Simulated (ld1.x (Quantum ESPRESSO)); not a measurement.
# Pseudopotential generation for silver (Ag): ultrasoft, LDA (PZ), scalar-relativistic.

The input file (ld1.x (Quantum ESPRESSO) 7.5):

```
&input
   title='Ag', zed=47., rel=1, dft='PZ', iswitch=3,
   config='[Kr] 4d8 5s0 5p0',
   nld=3, rlderiv=2.25, eminld=-9.0, emaxld=5.0, deld=0.04
 /
 &inputp
   pseudotype=3, tm=.true., lloc=-1, rcloc=1.10,
   nlcc=.true.,
   which_augfun='PSQ', rmatch_augfun=1.00,
   file_pseudopw='Ag.UPF', file_wfcaegen='ae.wfc', file_wfcncgen='nc.wfc', file_beta='beta', file_chi='chi', file_wfcusgen='us.wfc'
 /
6
5S  1  0   0.00   0.00  1.90  2.05  0.0
5S  1  0   0.00  -1.15  1.90  2.05  0.0
4P  2  1   6.00   0.00  1.40  1.55  0.0
5P  3  1   0.00   0.00  1.40  1.55  0.0
4D  3  2   8.00   0.00  1.20  1.35  0.0
4D  3  2   0.00  -2.40  1.20  1.35  0.0
 &test
   configts(1)='4p6 4d8 5s0 5p0'
 /
```

Command:

```bash
ld1.x < Ag.in > Ag.out
```

Output (shortened: banner, matrices, multipoles, cross overlaps and the repeated all-electron block are left out):

```
Program LD1 v.7.5
     --------------------------- All-electron run ----------------------------

     Ag
     scalar relativistic calculation

     atomic number is 47.00
     dft =PZ   lsd =0 sic =0 latt =0  beta=0.20 tr2=1.0E-14
     Exchange-correlation= PZ
                           (   1   1   0   0   0   0   0)
     mesh =1237 r(mesh) =  99.46963 a.u. xmin = -7.00 dx = 0.01250
     1 Ry =  13.60569312 eV, c = 137.03599908

     n l     nl                  e(Ry)          e(Ha)          e(eV)
     1 0     1S 1( 2.00)     -1862.3508      -931.1754    -25338.5735
     2 0     2S 1( 2.00)      -276.7647      -138.3823     -3765.5750
     2 1     2P 1( 6.00)      -248.7127      -124.3564     -3383.9090
     3 0     3S 1( 2.00)       -53.0738       -26.5369      -722.1062
     3 1     3P 1( 6.00)       -43.8602       -21.9301      -596.7480
     4 0     4S 1( 2.00)        -9.8272        -4.9136      -133.7058
     4 1     4P 1( 6.00)        -7.1237        -3.5618       -96.9227
     3 2     3D 1(10.00)       -29.2865       -14.6433      -398.4634
     4 2     4D 1( 8.00)        -3.2315        -1.6158       -43.9674
     5 0     5S 1( 0.00)        -2.3339        -1.1669       -31.7537
     5 1     5P 1( 0.00)        -1.7518        -0.8759       -23.8344

     final scf error:  9.5E-15 reached in  20 iterations

     Etot =  -10617.346336 Ry,   -5308.673168 Ha, -144456.356023 eV

     Ekin =   11027.770395 Ry,    5513.885198 Ha,  150040.459826 eV
     Encl =  -25548.990258 Ry,  -12774.495129 Ha, -347611.721047 eV
     Eh   =    4189.583964 Ry,    2094.791982 Ha,   57002.193732 eV
     Exc  =    -285.710437 Ry,    -142.855219 Ha,   -3887.288534 eV

     normalization and overlap integrals

     s(1S/1S) =  1.000000  <r> =   0.0311  <r2> =    0.0013  r(max) =   0.0202
     s(2S/2S) =  1.000000  <r> =   0.1351  <r2> =    0.0215  r(max) =   0.1136
     s(2P/2P) =  1.000000  <r> =   0.1177  <r2> =    0.0169  r(max) =   0.0907
     s(3S/3S) =  1.000000  <r> =   0.3692  <r2> =    0.1559  r(max) =   0.3328
     s(3P/3P) =  1.000000  <r> =   0.3680  <r2> =    0.1573  r(max) =   0.3246
     s(4S/4S) =  1.000000  <r> =   0.9050  <r2> =    0.9276  r(max) =   0.8186
     s(4P/4P) =  1.000000  <r> =   0.9861  <r2> =    1.1122  r(max) =   0.8714
     s(3D/3D) =  1.000000  <r> =   0.3460  <r2> =    0.1426  r(max) =   0.2725
     s(4D/4D) =  1.000000  <r> =   1.2502  <r2> =    1.8477  r(max) =   1.0124
     s(5S/5S) =  1.000000  <r> =   2.3059  <r2> =    5.9511  r(max) =   2.0904
     s(5P/5P) =  1.000000  <r> =   2.6832  <r2> =    8.0804  r(max) =   2.3985

     ------------------------ End of All-electron run ------------------------

     --------------------- Generating US pseudopotential ---------------------

      Generating local potential from pseudized AE potential:
      Matching radius rcloc =   1.1000

      Local pseudo, rcloc= 1.105 Estimated cut-off energy=    19.70 Ry

      Computing core charge for nlcc:

       r > 0.61 : true rho core
       r < 0.61 : rho core = a sin(br)/r    a=  36.34  b=   4.28

      Integrated core pseudo-charge :   8.24
      Wfc-us  5S rcutus= 2.064  Estimated cut-off energy=    10.38 Ry
      Wfc-us  5S rcutus= 2.064  Estimated cut-off energy=    12.09 Ry
      Wfc-us  4P rcutus= 1.568  Estimated cut-off energy=    34.80 Ry
      Wfc-us  5P rcutus= 1.568  Estimated cut-off energy=    64.97 Ry
      Wfc-us  4D rcutus= 1.350  Estimated cut-off energy=    63.06 Ry
      Wfc-us  4D rcutus= 1.350  Estimated cut-off energy=    65.85 Ry

     Q pseudized with Bessel functions
     Expected ecutrho=     515.3067 due to l1=  2   l2=  2

     ------------------- End of pseudopotential generation -------------------

     Computing logarithmic derivative in   2.23921
     Computing logarithmic derivative in   2.23921
     Computing the partial wave expansion
     R is outside the sphere for l=    0 j= 0.00
     R is outside the sphere for l=    0 j= 0.00
     R is outside the sphere for l=    1 j= 0.00
     R is outside the sphere for l=    1 j= 0.00
     R is outside the sphere for l=    2 j= 0.00
     R is outside the sphere for l=    2 j= 0.00

     ---------------------- Testing the pseudopotential ----------------------

     Ag
     scalar relativistic calculation

     atomic number is 47.00   valence charge is 17.00
     dft =PZ   lsd =0 sic =0 latt =0  beta=0.20 tr2=1.0E-14
     mesh =1237 r(mesh) =  99.46963 xmin = -7.00 dx = 0.01250

     n l     nl             e AE (Ry)        e PS (Ry)    De AE-PS (Ry)
     2 1     4P   1( 6.00)       -7.12369       -7.12369       -0.00000
     3 2     4D   1( 8.00)       -3.23155       -3.23156        0.00001
     1 0     5S   1( 0.00)       -2.33385       -2.33386        0.00000
     3 1     5P   1( 0.00)       -1.75179       -1.75178       -0.00001

     eps = 6.6E-16  iter =  4

     Etot =  -10617.346336 Ry,   -5308.673168 Ha, -144456.356023 eV
     Etotps =  -238.607583 Ry,    -119.303791 Ha,   -3246.421545 eV

     Ekin =      88.332214 Ry,      44.166107 Ha,    1201.820995 eV
     Encl =    -467.087176 Ry,    -233.543588 Ha,   -6355.044776 eV
     Ehrt =     154.908309 Ry,      77.454154 Ha,    2107.634909 eV
     Ecxc =     -45.161731 Ry,     -22.580865 Ha,    -614.456652 eV
     (Ecc =     -19.724941 Ry,      -9.862471 Ha,    -268.371501 eV)
     Epseu=      30.400802 Ry,      15.200401 Ha,     413.623979 eV

     ---------------------- End of pseudopotential test ----------------------
```

Note: ghost state, extra bound levels that the all-electron valence spectrum of the same l lacks: s at -366.2 eV (p not tested). A true bound ghost makes a file unfit for plane-wave use. Its overlap operator is not positive definite in a basis up to 400 Ry (lowest eigenvalue p -0.07), so the file is unfit for use: the generalised eigenproblem breaks down once the basis is large enough, and its test numbers describe a broken file.

Generation and configuration tests took about 1.9 s on one core of a shared server CPU.
